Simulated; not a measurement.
Problem. The plutonium ion Pu37+, configuration [Kr] 4d10 4f11. All-electron calculation, Dirac Kohn-Sham, PBE, spin-unpolarised, spherical densities, point nucleus; open shells are shared between the two j in proportion to 2j + 1. Program: a radial shooting solver on a logarithmic mesh with Libxc functionals. Some entries of the table are withheld. Estimate them.

| orbital | occ. | eigenvalue (hartree) | <r^2> (bohr^2) |
|---|---|---|---|
| 1s1/2 | 2 | -4535.773 | 0.0002456 |
| 2s1/2 | 2 | -892.7025 | 0.003605 |
| 2p1/2 | 2 | (1) | 0.002474 |
| 2p3/2 | 4 | (2) | 0.003636 |
| 3s1/2 | 2 | -261.4882 | 0.02324 |
| 3p1/2 | 2 | (3) | 0.02083 |
| 3p3/2 | 4 | (4) | 0.02684 |
| 3d3/2 | 4 | -190.5962 | 0.02006 |
| 3d5/2 | 6 | -183.2529 | 0.02164 |
| 4s1/2 | 2 | -99.64212 | 0.1035 |
| 4p1/2 | 2 | -93.54557 | 0.1023 |
| 4p3/2 | 4 | -83.34673 | 0.1259 |
| 4d3/2 | 4 | -73.76787 | 0.1216 |
| 4d5/2 | 6 | -71.83705 | 0.1284 |
| 4f5/2 | 4.71429 | -59.44721 | (5) |
| 4f7/2 | 6.28571 | -58.90013 | (6) |

Solution. 
(1) 2p1/2 eigenvalue (hartree): -862.9245
(2) 2p3/2 eigenvalue (hartree): -706.0363
(3) 3p1/2 eigenvalue (hartree): -248.0527
(4) 3p3/2 eigenvalue (hartree): -211.4861
(5) 4f5/2 <r^2> (bohr^2): 0.1124
(6) 4f7/2 <r^2> (bohr^2): 0.1153

The calculation behind this took 0.18 s of wall time on one thread (processor not recorded).
